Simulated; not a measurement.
Species: Ts I. Configuration: [Rn] 5f14 6d10 7s2 7p5 (a chosen configuration; the ground configuration is not known).

Calculated with a radial shooting solver on a logarithmic mesh with Libxc functionals: Dirac Kohn-Sham, LDA (Slater exchange, Perdew-Zunger correlation), spin-unpolarised, spherical densities, finite nucleus; open shells fill j = l - 1/2 first; Fermi nuclear charge, rms radius 6.13 fm (estimated from 0.836 A^(1/3) + 0.57 fm).

Energy parts (eV):
part                       energy
total                 -1455822.84
kinetic                2196155.32
electron-nucleus      -4141061.55
Hartree                 509346.04
exchange-correlation    -20262.64

Orbitals (lengths in bohr, moments of r in powers of bohr; r(90%) holds 90 % of the orbital's charge):
orbital  occ.  eigenvalue (eV)  r(90%)      <r^4>       <r>
1s1/2       2        -216044.8  0.0173  4.676e-08  0.008997
2s1/2       2        -44908.36  0.0600  5.399e-06   0.03682
2p1/2       2        -44012.25  0.0499  2.689e-06   0.02802
2p3/2       4        -30002.19  0.0692  9.596e-06   0.04238
3s1/2       2        -12168.16   0.147  0.0001976   0.09845
3p1/2       2        -11678.25   0.139  0.0001554   0.09032
3p3/2       4        -8264.105   0.174  0.0003870    0.1159
3d3/2       4        -7443.895   0.154  0.0002302   0.09852
3d5/2       6        -6896.267   0.162  0.0002868    0.1053
4s1/2       2        -3562.294   0.304   0.003693    0.2114
4p1/2       2        -3310.521   0.300   0.003481    0.2061
4p3/2       4        -2322.913   0.364   0.007571    0.2523
4d3/2       4        -1919.901   0.359   0.007040    0.2431
4d5/2       6        -1768.951   0.375   0.008407    0.2550
4f5/2       6        -1241.679   0.355   0.006622    0.2337
4f7/2       8        -1196.603   0.362   0.007187    0.2392
5s1/2       2        -974.0387   0.584    0.05155    0.4148
5p1/2       2        -856.7866   0.594    0.05480    0.4188
5p3/2       4        -563.3875   0.717     0.1169    0.5072
5d3/2       4        -389.8340   0.763     0.1477    0.5307
5d5/2       6        -349.8108   0.798     0.1772    0.5557
6s1/2       2        -202.7874    1.15     0.7934    0.8249
6p1/2       2        -157.2203    1.22     0.9904    0.8668
5f5/2       6        -141.9349   0.924     0.3152    0.6201
5f7/2       8        -132.7697   0.946     0.3462    0.6346
6p3/2       4         -88.5745    1.53      2.425     1.081
6d3/2       4         -33.7089    1.91      5.869     1.309
6d5/2       6         -27.4305    2.05      7.773     1.398
7s1/2       2         -23.7008    2.71      23.67     1.891
7p1/2       2         -12.3682    3.25      48.97     2.217
7p3/2       3          -4.7746    4.76      223.6     3.172

The highest occupied level is 7p3/2 at -4.775 eV. The density falls to 0.001 e/bohr^3 at r = 4.88 bohr. The electron density at the nucleus is 5.524e+07 e/bohr^3. Summed over all electrons, <r^2> = 97.42 bohr^2, which gives a Langevin (diamagnetic) susceptibility term of -77.2 x 10^-6 cm^3/mol.

Timing: the calculation behind this took 0.24 s of wall time on one thread (processor not recorded).
